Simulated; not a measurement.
**MP2, SCS-MP2 and SOS-MP2 from spin components**

System: AlCl$_{3}$ (SMILES [Cl][Al]([Cl])[Cl]), singlet, geometry from GFN2-xTB (such geometries of metal compounds can be far from the true shape). Level: MP2/def2-SVP. Sums are taken with unrounded values, so a last digit can differ.

Input for the program:
Input:
```yaml
crystal:
  periodic: [false, false, false]
  atoms:
    - {symbol: Al, position_ang: [0.00007163, -0.00003268, -0.01168397]}
    - {symbol: Cl, position_ang: [0.01172470, 2.02980854, -0.00262734]}
    - {symbol: Cl, position_ang: [1.75194248, -1.02503148, 0.01658624]}
    - {symbol: Cl, position_ang: [-1.76372195, -1.00475207, -0.00502410]}
basis:
  gaussian:
    orbitals: def2-SVP
magnetization: {spin_polarized: false}
correlation: {method: mp2}
```

It gave an SCF energy of -1620.131907 Eh, a same-spin correlation energy of -0.121321 Eh and an opposite-spin one of -0.325610 Eh.

**Question.** Work out the MP2, SCS-MP2 (6/5 and 1/3) and SOS-MP2 (1.3 and 0) correlation and total energies.

**Answer.** MP2: -0.325610 + (-0.121321) = -0.446931 Eh, total -1620.578838 Eh, as the program printed. SCS-MP2: 1.2 × (-0.325610) + (-0.121321)/3 = -0.431172 Eh, total -1620.563079 Eh. SOS-MP2: 1.3 × (-0.325610) = -0.423293 Eh, total -1620.555200 Eh. Opposite spins carry 73 % of the MP2 correlation; same-spin pairs are already kept apart by exchange.
